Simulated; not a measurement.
Reactions of CH6O2Si2 (`O=C[SiH2]O[SiH3]`).

Calculated with an electronic-structure code (gas phase, PBE0-D4/def2-TZVP geometries, no zero-point term in ΔE). CCSD(T)/CBS is the MP2 limit (def2-TZVPP, def2-QZVPP) plus CCSD(T) − MP2 in def2-TZVPP, frozen cores. This one scheme is used for every species. Each species was taken in one conformer, which may not be the lowest.

| reaction | MP2/CBS(def2) (eV) | CCSD/CBS(def2) (eV) |
| --- | --- | --- |
| `O=C[SiH2]O[SiH3]` → `O=CO[SiH2][SiH3]` | 0.73 | 0.73 |
| `O=C[SiH2]O[SiH3]` + ethane → `CC[SiH2]O[SiH3]` + `C=O` | -0.12 | -0.09 |
| `O=C[SiH2]O[SiH3]` + CH₃NH₂ → `CN[SiH2]C=O` + silanol | 0.61 | 0.65 |
| `O=C[SiH2]O[SiH3]` → `C=O` + `[SiH]O[SiH3]` | 2.04 | 1.87 |
| `O=C[SiH2]O[SiH3]` → `O=C([SiH3])O[SiH3]` | 0.84 | 0.88 |
| `O=C[SiH2]O[SiH3]` → `[SiH3]C1O[SiH2]O1` | 0.72 | 0.78 |
| `O=C[SiH2]O[SiH3]` → `C1O[SiH2]O[SiH2]1` | -1.88 | -1.78 |
| `O=C[SiH2]O[SiH3]` + `[NH2][AlH2]` → `[AlH2][NH][SiH2]O[SiH3]` + `C=O` | -0.93 | -0.90 |
| `O=C[SiH2]O[SiH3]` + silanol → `[SiH3]O[SiH2]O[SiH3]` + `C=O` | -1.51 | -1.51 |
| `O=C[SiH2]O[SiH3]` → `O=CO[SiH3]` + `[SiH2]` | 3.31 | 3.10 |

Task: Give the CCSD(T)/CBS values in the same order. (Estimate.)

Result: Computed: 0.67, -0.09, 0.63, 1.90, 0.82, 0.76, -1.77, -0.89, -1.48, 3.11 eV.

Largest T1 diagnostic: 0.016, for `O=C([SiH3])O[SiH3]`.

Wall times of runs on species here (3 to 15 atoms): PBE0-D4/def2-TZVPP single point (17 runs), 0.25 to 6 s each on 2 to 4 threads, plus one NVIDIA H100 GPU for one of the runs; PBE0-D4/def2-TZVP vibrational analysis (12 runs), 0.9 s to 4.2 min each on 2 to 4 threads. They ran on various AMD EPYC, Arm Neoverse and Intel Xeon processors (where recorded). Some hosts and some GPUs were shared with other jobs. The program was a development build.
